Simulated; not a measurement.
Reactions of BF2H3OSi (`O[SiH2]B(F)F`).

Computed with an electronic-structure code on PBE0-D4/def2-TZVP structures; ΔE is electronic, products minus reactants. CBS: MP2 limit from def2 TZ/QZ plus the TZ coupled-cluster correction, frozen cores. This one scheme is used for every species. DFT in def2-TZVPP. No spin–orbit coupling; open shells (•) take unrestricted orbitals. Each species was taken in one conformer, which may not be the lowest.

```
                                                   reaction  CCSD(T)/CBS(def2) (kcal/mol)
                     `O[SiH2]B(F)F` → `F[B]F`• + `O[SiH2]`•                             ?
             `O[SiH2]B(F)F` + CH₃SH → `CSB(F)F` + `O[SiH3]`                         -21.8
                            `O[SiH2]B(F)F` → `B[Si](O)(F)F`                          -4.3
`O[SiH2]B(F)F` + `CN[SiH2]F` → `CN([SiH2]O)[SiH2]F` + `FBF`                         -25.4
```

**Question.** Fill in the missing values. (Best estimate.)

**Answer.** Computed: `O[SiH2]B(F)F` → `F[B]F`• + `O[SiH2]`•: +91.4 kcal/mol.

Largest T1 diagnostic: 0.015, for `F[B]F`•.

Wall-clock times of runs on species here: PBE0-D4/def2-TZVP vibrational analysis (10 runs), 7 s to 3.2 min each. They ran on 2 to 4 threads of various AMD EPYC, Arm Neoverse and Intel Xeon processors (where recorded), plus one NVIDIA H100 GPU for 2 of the runs. Some shared hosts and GPUs; development build.
